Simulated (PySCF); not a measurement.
# C₆ coefficients of unlike pairs at PBE0

Calculated with PySCF 2.14 from the dipole response of each species, C₆(A,B) = (3/π) ∫ α_A(iu) α_B(iu) du, in atomic units, from isotropic polarisabilities. For ions this is the dispersion term alone; charge-induced terms of lower order in 1/R come first.

```json
{"species": "Rn⁺", "configuration": "[Xe] 4f14 5d10 6s2 6p5 (2P)", "basis": "aug-cc-pwCVTZ-DK3 (11s10p8d5f1g)", "relativity": "spin-free X2C", "α (bohr³)": "22.05", "C₆ (like pair)": "224.8"}
{"species": "Al³⁺", "configuration": "[Ne] (1S)", "basis": "aug-cc-pV(T+d)Z (6s5p4d2f)", "relativity": "none", "α (bohr³)": "0.2625", "C₆ (like pair)": "0.2286"}
{"species": "Mn³⁺", "configuration": "[Ar] 3d4 (5D)", "basis": "aug-cc-pwCVTZ-DK (10s9p7d4f3g)", "relativity": "spin-free X2C", "α (bohr³)": "2.004", "C₆ (like pair)": "5.004"}
{"species": "Pd", "configuration": "[Kr] 4d10 (1S)", "basis": "aug-cc-pwCVDZ-PP with ECP28MDF (6s6p5d3f)", "relativity": "core potential", "α (bohr³)": "21.98", "C₆ (like pair)": "126.4"}
```

Estimate C₆ for Pd with Mn³⁺.

The integral gives 22.39. The combination rule 2 C_A C_B / (C_A α_B/α_A + C_B α_A/α_B) gives 19.05 and the geometric mean 25.15.

No spin-orbit coupling is included.

The other pairs:

```json
{"pair": "Pd, Rn⁺", "C₆": "166.0"}
{"pair": "Mn³⁺, Al³⁺", "C₆": "0.9937"}
{"pair": "Al³⁺, Rn⁺", "C₆": "5.153"}
{"pair": "Mn³⁺, Rn⁺", "C₆": "30.38"}
{"pair": "Pd, Al³⁺", "C₆": "3.842"}
```
